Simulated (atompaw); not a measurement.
Pu (Z = 94): PAW (atompaw) pseudisation with PBEsol, scalar-relativistic reference atom.

| Item | Value |
| --- | --- |
| Element | plutonium (Pu) |
| Generator | atompaw 4.2.0.5 |
| Type | PAW |
| Functional | PBEsol |
| Relativity | scalar-relativistic |
| Frozen core | [Xe] 4f14 5d10 |
| Valence charge | 16 |
| Reference configuration | 5f6 6s2 6p6 6d0 7s1.75 7p0 (charge +0.25) |
| Partial waves | 6s (bound): rc 2.65 bohr; 7s (bound): rc 2.70 bohr; 6p (bound): rc 2.05 bohr; 7p (bound, empty): rc 2.55 bohr; 6d (bound, empty): rc 3.00 bohr; 6d channel at 3.9 Ry: rc 3.00 bohr; 5f (bound): rc 3.00 bohr; 5f channel at 1.5 Ry: rc 1.80 bohr |
| Local potential | bessel scheme, radius 2.30 bohr |
| Core correction | smooth core density matched at 2.15 bohr |
| Augmentation charge | sinc compensation charge, radius 2.45 bohr; PAW radius 3.00 bohr; waves and projectors: custom rrkj vanderbiltortho |

All-electron outer shells of the reference configuration (PBEsol, scalar-relativistic, ld1.x):

| shell | level (eV) | outermost node (bohr) | outermost maximum (bohr) |
| --- | --- | --- | --- |
| 5p | -224.34 | 0.39 | 0.67 |
| 5d | -107.36 | 0.41 | 0.76 |
| 6s | -50.53 | 0.75 | 1.29 |
| 6p | -23.87 | 0.85 | 1.56 |
| 7s | -5.09 | 1.69 | 3.43 |
| 5f | -3.43 | 0.42 | 0.99 |
| 6d | -2.62 | 1.03 | 2.45 |
| 7p | -1.89 | 2.17 | 4.92 |

Does the generator finish with these settings?

Yes, a potential is produced.

Estimate the cutoffs (Ry, on a coarse ladder) from which the occupation-weighted sum of valence levels, in a spherical-Bessel basis at the reference potential, stays within 10 and 1 mRy of its value at 400 Ry.

18 Ry and 30 Ry.

Does the potential have ghost states?

No extra level below or beside the all-electron valence levels (s, p, d, f tested).

Is the overlap operator S = 1 + Σ q|β⟩⟨β| positive definite (Bessel basis up to 400 Ry)?

Yes: its lowest eigenvalue is 0.12 (p channel).

Time and hardware: the atompaw run behind this took 16 s on one thread (processor not recorded).
